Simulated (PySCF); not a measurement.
This PySCF input asks for the NMR shieldings of SMILES CC1=C[P@@]1(=[Se])CC(C)C, C7H13PSe; the geometry comes from GFN2-xTB.

```python
import basis_set_exchange as bse
import numpy as np
from pyscf import gto, dft
from pyscf.prop import nmr

atoms = """
C     2.999382    1.273670    0.303837
C     2.342837    0.063746   -0.209122
C     2.519951   -1.246792   -0.390429
P     0.975092   -0.679831   -1.141840
Se    0.658932   -0.494047   -3.203774
C    -0.462192   -1.106366   -0.058946
C    -1.655938   -0.224442   -0.414131
C    -2.881604   -0.642057    0.393088
C    -1.308360    1.240017   -0.181342
H     3.975083    1.027767    0.721299
H     3.124911    1.990881   -0.507372
H     2.385843    1.746551    1.070477
H     3.258320   -2.007006   -0.234401
H    -0.695433   -2.160329   -0.241029
H    -0.158061   -0.983084    0.982782
H    -1.869225   -0.361727   -1.481186
H    -3.130347   -1.684031    0.206045
H    -2.697522   -0.517585    1.458705
H    -3.738389   -0.031902    0.119141
H    -2.135122    1.882063   -0.474794
H    -0.437575    1.511458   -0.782273
H    -1.080995    1.422432    0.867956
"""
names = dict.fromkeys(["C", "P", "Se", "H"], "pcSseg-1")
basis = {el: gto.basis.parse(bse.get_basis(n, elements=[el], fmt="nwchem")) for el, n in names.items()}
mol = gto.M(atom=atoms, basis=basis, charge=0, verbose=0)
mf = dft.RKS(mol, xc="PBE0")
mf.grids.level = 2
mf.grids.alignment = dft.numint.BLKSIZE   # the property module wants whole blocks of grid points
mf.conv_tol = 1e-9
mf.kernel()

calc = nmr.RKS(mf)   # GIAO
C = mf.mo_coeff
Co = C[:, mf.mo_occ > 0]
resp = mf.gen_response(singlet=True, hermi=2)
def vind(x):   # induced exchange potential for any number of trial vectors
    d = np.einsum("pi,xij,qj->xpq", C, 2 * x.reshape(-1, C.shape[1], Co.shape[1]), Co, optimize=True)
    return np.einsum("xpq,pi,qj->xij", resp(d - d.transpose(0, 2, 1)), C, Co, optimize=True).ravel()
mo1, _ = nmr.rhf.solve_mo1(calc, with_cphf=vind)
sigma = calc.kernel(mo1)
for i, s in enumerate(sigma):   # ppm
    print("%2d %-2s %9.2f" % (i, mol.atom_pure_symbol(i), np.trace(s) / 3))
```

Q: What does it print?

A: 
```
 0 C     170.38
 1 C      10.67
 2 C      35.37
 3 P     401.83
 4 Se   2177.18
 5 C     130.17
 6 C     159.22
 7 C     162.41
 8 C     161.87
 9 H      29.16
10 H      29.02
11 H      29.36
12 H      22.91
13 H      29.02
14 H      30.80
15 H      29.20
16 H      30.59
17 H      31.00
18 H      30.41
19 H      30.50
20 H      29.62
21 H      31.24
```

These numbers come from an equivalent density-fitted implementation of the same equations, which agrees with the script to about 0.01 ppm for H and up to a few tenths of a ppm for heavy atoms, so last digits may differ.

Relativistic effects, spin–orbit coupling among them, are left out; they matter for Se and for the light atoms bonded to it.

Size and cost of the density-fitted run: 249 basis functions, 67 s wall time on 1 thread of an Arm Neoverse V2, shared host; peak memory 1.2 GiB.
